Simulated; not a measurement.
Isolated molecules relaxed with PBE0-D4/def2-TZVP; ΔE leaves out vibrations. CCSD(T)/CBS is the MP2 limit (def2-TZVPP, def2-QZVPP) plus CCSD(T) − MP2 in def2-TZVPP, frozen cores. Functionals use def2-TZVPP. B3LYP here is the variant with VWN-RPA as its local correlation; programs differ in this. For Ge outer-core shells are correlated without core-valence functions, which leaves a few kJ/mol of doubt a bond. Scalar relativity is left out up to krypton. One conformer a species, not always the lowest.

Consider the redistribution: `CBP` + `[BH2][GeH2][BH]N` → `[BH2][GeH2][PH2]` + `CBBN`.

```tsv
level	ΔE (kcal/mol)
r2SCAN0-D4	7.1
BLYP	6.2
B3LYP	5.9
MP2/def2-SVP	8.3
```

(1) What does CCSD(T)/CBS give? (Estimate.)

Largest T1 diagnostic among the species: 0.015.

Results:

(1) Computed: +7.7 kcal/mol. The listed levels differ from it by -0.6, -1.5, -1.8, 0.6 kcal/mol.

Leaving LDA and LC-ωPBE aside and taking each functional with its dispersion term where it has one, the values, not all of them listed here, spread over 2.3 kcal/mol, from BHLYP-D4 to r2SCAN-D4. LDA lies +1.9 kcal/mol from PBE without D4. In def2-TZVPP, CCSD(T) changes the Hartree–Fock value by +3.3 kcal/mol (the triples alone add +0.7 kcal/mol) and MP2 changes it by +3.6 kcal/mol.

CCSD(T)/CBS has its own doubt, a few kJ/mol and more with outer-core shells, so smaller differences from it don't rank the levels.

Wall-clock times of runs on species here (9 to 11 atoms): LC-wPBE/def2-TZVPP single point (4 runs), 1.8 to 3.3 s each; PBE0-D4/def2-TZVP vibrational analysis (4 runs), 62 s to 2.1 min each. They ran on 2 to 4 threads of various Arm Neoverse and Intel Xeon processors (where recorded). Some hosts were shared, so the times are rough. The program was a development build.
